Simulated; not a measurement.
Pa15+, configuration [Xe] 4f14 5d8.

All-electron calculation, Dirac Kohn-Sham, LB94 model potential, spin-unpolarised, spherical densities, finite nucleus; open shells fill j = l - 1/2 first; Fermi nuclear charge, rms radius 5.6995 fm. Program: a radial shooting solver on a logarithmic mesh with Libxc functionals.

Energy parts (hartree):
part                   energy
kinetic            33193.7630
electron-nucleus  -69392.8355
Hartree             9438.1955
(The LB94 potential has no energy functional, so no total or exchange-correlation energy is given.)

Orbitals (lengths in bohr, moments of r in powers of bohr; <r^-3> diverges for s and p1/2):
orbital,occ.,eigenvalue (hartree),<r^-3>,<r>
1s1/2,2,-4161.923,-,0.01386
2s1/2,2,-783.1739,-,0.05741
2p1/2,2,-756.6089,-,0.04649
2p3/2,4,-622.4112,34150,0.05659
3s1/2,2,-204.7668,-,0.1494
3p1/2,2,-192.3922,-,0.1403
3p3/2,4,-161.5818,8427,0.1584
3d3/2,4,-141.4531,1500,0.1367
3d5/2,6,-135.1547,1161,0.1421
4s1/2,2,-59.21855,-,0.3256
4p1/2,2,-53.62239,-,0.3238
4p3/2,4,-45.66199,2195,0.3599
4d3/2,4,-36.58076,367.7,0.3568
4d5/2,6,-35.10477,276.8,0.3676
4f5/2,6,-23.19755,68.47,0.3566
4f7/2,8,-22.81182,64.17,0.3619
5s1/2,2,-20.49797,-,0.6708
5p1/2,2,-18.29730,-,0.6951
5p3/2,4,-16.30676,549.1,0.7676
5d3/2,4,-12.98264,80.04,0.8385
5d5/2,4,-12.66494,60.02,0.8602
6s1/2,0,-10.02648,-,1.258
6p1/2,0,-9.15650,-,1.320
6p3/2,0,-8.49665,189.8,1.418

The highest occupied level is 5d5/2 at -344.63 eV. The density falls to 0.001 e/bohr^3 at r = 1.99 bohr. The electron density at the nucleus is 5.727e+06 e/bohr^3. Summed over all electrons, <r^2> = 16.40 bohr^2, which gives a Langevin (diamagnetic) susceptibility term of -13 x 10^-6 cm^3/mol. For comparison, the ionisation energy in NIST's Atomic Spectra Database is 342 eV (theoretical). In exact Kohn-Sham theory the highest level is minus the ionisation energy, but local and semilocal functionals leave it too shallow, through self-interaction and a potential that decays too fast; potentials with the right tail come closer.

Beside tabulated values, note that spin-unpolarised runs miss the spin-polarisation part of the exchange energy of open shells.

The run behind this took 0.17 s of wall time on one thread (processor not recorded).
